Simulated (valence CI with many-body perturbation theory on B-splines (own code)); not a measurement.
**Cn80+: calculated level list**

Calculated by valence CI with perturbative core correlation (CI+MBPT): four valence electrons over a frozen Dirac-Fock core [Ar] 3d10, a basis of 11 s, 11 p, 9 d, 7 f, 5 g, 2 h, 1 i functions for each j, with the one-electron correlation potential Σ1 (screened to all orders), the two-electron term Σ2, the three-electron term Σ3, Breit, model QED; selected single and double excitations, second order for the rest (own B-spline code, finite nucleus).

The last digits are not significant, and no measured levels were compared; by estimate large intervals hold to a few tenths of a per cent, small ones and those within an open d or f shell to about a per cent. The start configuration was taken from a lighter ion of the sequence.

Levels 46 to 78 of 78, with energies above the lowest level, (4s^2 4p1/2^2) J=0. "Leading %" is the weight of the configuration and term that name the level; weights of strongly mixed levels are sums over their largest components and can fall short. In the jj column 3d3/2^4 stands for four electrons in 3d with j = 3/2.

```csv
No.,Configuration,Term,J,E (eV),Leading %,g,Second component,Leading jj
46,4s.4p2.4d,1F,3,2424.5,27,1.067,24 % 4s.4p2.4d 3G,4s 4p1/2 4p3/2 4d3/2 (99 %)
47,4s.4p2.4d,3D,1,2426.5,26,1.110,14 % 4s.4p2.4d 3P,4s 4p1/2 4p3/2 4d3/2 (99 %)
48,4s.4p2.4d,3D,2,2429.5,31,1.332,17 % 4s.4p2.4d 5P,4s 4p1/2 4p3/2 4d3/2 (96 %)
49,4s.4p2.4d,3D,1,2430.6,35,1.303,23 % 4s.4p2.4d 5P,4s 4p1/2 4p3/2 4d3/2 (99 %)
50,4s.4p2.4d,3F,3,2430.7,26,1.119,22 % 4s.4p2.4d 3G,4s 4p1/2 4p3/2 4d3/2 (99 %)
51,4s.4p2.4d,3D,1,2454.0,36,1.006,27 % 4s.4p2.4d 1P,4s 4p1/2 4p3/2 4d3/2 (99 %)
52,4s.4p2.4d,3F,2,2456.0,30,0.997,18 % 4s.4p2.4d 1D,4s 4p1/2 4p3/2 4d3/2 (91 %)
53,4s.4p2.4d,3P,0,2458.7,68,,17 % 4s.4p2.4d 1S,4s 4p1/2 4p3/2 4d3/2 (84 %)
54,4s2.4d2,3F,2,2531.6,62,0.791,24 % 4s2.4d2 1D,4s^2 4d3/2^2 (90 %)
55,4s2.4d2,3P,0,2548.7,57,,33 % 4s2.4d2 1S,4s^2 4d3/2^2 (90 %)
56,4s.4p2.4d,5D,4,2553.1,46,1.375,34 % 4s.4p2.4d 5F,4s 4p1/2 4p3/2 4d5/2 (100 %)
57,4s.4p2.4d,3G,5,2571.8,64,1.255,35 % 4s.4p2.4d 5F,4s 4p1/2 4p3/2 4d5/2 (99 %)
58,4s.4p2.4d,3P,2,2572.6,35,1.366,17 % 4s.4p2.4d 5P,4s 4p1/2 4p3/2 4d5/2 (98 %)
59,4s.4p2.4d,3F,3,2582.3,39,1.295,29 % 4s.4p2.4d 5P,4s 4p1/2 4p3/2 4d5/2 (99 %)
60,4s.4p2.4d,3D,3,2589.8,62,1.288,10 % 4s.4p2.4d 5D,4s 4p1/2 4p3/2 4d5/2 (99 %)
61,4s.4p2.4d,3P,1,2592.1,32,1.158,29 % 4s.4p2.4d 3D,4s 4p1/2 4p3/2 4d5/2 (98 %)
62,4s.4p2.4d,3F,4,2594.3,39,1.153,37 % 4s.4p2.4d 1G,4s 4p1/2 4p3/2 4d5/2 (97 %)
63,4s.4p2.4d,1D,2,2596.4,33,1.092,16 % 4s.4p2.4d 3F,4s 4p1/2 4p3/2 4d5/2 (97 %)
64,4s.4p2.4d,3D,3,2601.5,42,1.233,25 % 4s.4p2.4d 3F,4s 4p1/2 4p3/2 4d5/2 (98 %)
65,4s.4p2.4d,3F,4,2605.1,60,1.179,23 % 4s.4p2.4d 3G,4s 4p1/2 4p3/2 4d5/2 (95 %)
66,4s.4p2.4d,3D,1,2607.0,36,0.952,23 % 4s.4p2.4d 1P,4s 4p1/2 4p3/2 4d5/2 (97 %)
67,4s.4p2.4d,3S,1,2618.1,29,1.300,17 % 4s.4p2.4d 3D,4s 4p1/2 4p3/2 4d5/2 (98 %)
68,4s.4p2.4d,3P,0,2618.5,53,,41 % 4s.4p2.4d 1S,4s 4p1/2 4p3/2 4d5/2 (96 %)
69,4s.4p2.4d,3D,2,2620.4,39,1.159,26 % 4s.4p2.4d 1D,4s 4p1/2 4p3/2 4d5/2 (96 %)
70,4s.4p2.4d,1F,3,2622.2,46,1.064,26 % 4s.4p2.4d 3F,4s 4p1/2 4p3/2 4d5/2 (96 %)
71,4s.4p2.4d,3P,2,2625.1,44,1.181,17 % 4s.4p2.4d 3F,4s 4p1/2 4p3/2 4d5/2 (97 %)
72,4p3.4d,3D°,2,2632.2,29,1.027,18 % 4p3.4d 3F°,4p1/2^2 4p3/2 4d3/2 (92 %)
73,4p3.4d,3P°,0,2638.7,61,,22 % 4p3.4d 5D°,4p1/2^2 4p3/2 4d3/2 (93 %)
74,4p3.4d,3D°,1,2643.6,35,1.067,27 % 4p3.4d 3P°,4p1/2^2 4p3/2 4d3/2 (96 %)
75,4p3.4d,3F°,3,2644.8,27,1.061,22 % 4p3.4d 3G°,4p1/2^2 4p3/2 4d3/2 (97 %)
76,4s2.4d2,3F,3,2687.5,48,1.027,24 % 4s2.4p.4f 3F,4s^2 4p3/2 4f5/2 (50 %)
77,4s.4p.4d2,5G°,2,2688.1,51,0.542,35 % 4s.4p.4d2 3F°,4s 4p1/2 4d3/2^2 (96 %)
78,4s2.4d2,1G,4,2689.6,38,1.033,26 % 4s2.4p.4f 3G,4s^2 4d3/2 4d5/2 (48 %)
```

Time and hardware: the run behind this needed 3.8 min of wall time on one thread of Arm Neoverse V1. The host was shared with other jobs, which can slow a run.
